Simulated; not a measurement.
`OBCB[SiH3]` + `C[SiH](N)S` → `C[SiH](S)N[SiH3]` + `BCBO`  (cleavage of the Si–B bond)

Gas-phase electronic energies from the program, PBE0-D4/def2-TZVP geometries. CCSD(T)/CBS is the MP2 limit (def2-TZVPP, def2-QZVPP) plus CCSD(T) − MP2 in def2-TZVPP, frozen cores. Functionals use def2-TZVPP. B3LYP here is the variant with VWN-RPA as its local correlation; programs differ in this. Each species was taken in one conformer, which may not be the lowest.

```tsv
level	ΔE (kcal/mol)	difference from CCSD(T)/CBS
PBE-D4	-12.8	4.4
r2SCAN-D4	-15.5	1.7
B3LYP-D4	-16.9	0.3
ωB97X-V	-16.5	0.7
ωB97M-V	-17.4	-0.2
B2PLYP	-17.1	0.1
PBE	-12.0	5.2
PBE0	-13.6	3.6
B3LYP	-15.5	1.7
HF/def2-TZVPP	-19.8	-2.6
CCSD/def2-TZVPP	-17.3	-0.1
CCSD(T)/def2-TZVPP	-17.0	0.2
HF/def2-QZVPP	-20.1	-2.9
MP2/def2-QZVPP	-19.2	-2.0
HF/CBS(def2)	-20.1	-2.9
CCSD/CBS(def2)	-17.4	-0.2
CCSD(T)/CBS	-17.2	0
```

Largest T1 diagnostic among the species: 0.014.

In def2-TZVPP, CCSD(T) changes the Hartree–Fock value by +2.7 kcal/mol (the triples alone add +0.2 kcal/mol) and MP2 changes it by +0.8 kcal/mol. The D4 term adds −1.4 kcal/mol with B3LYP and −0.8 kcal/mol with PBE0; it sums over pairs of atoms, weighted by their polarisabilities, and B3LYP, whose exchange is more repulsive, gets the larger term.

CCSD(T)/CBS has its own doubt, a few kJ/mol and more with outer-core shells, so smaller differences from it don't rank the levels.

Wall times of runs on species here (10 to 14 atoms): PBE-D4/def2-TZVPP single point (4 runs), 1.9 to 2.9 s each on 2 to 4 threads, plus one NVIDIA H100 GPU for one of the runs; PBE0-D4/def2-TZVP vibrational analysis (2 runs), 99 s to 2.9 min each on 2 to 4 threads. They ran on various AMD EPYC and Arm Neoverse processors. The hosts and some GPUs were shared with other jobs. The program was a development build.
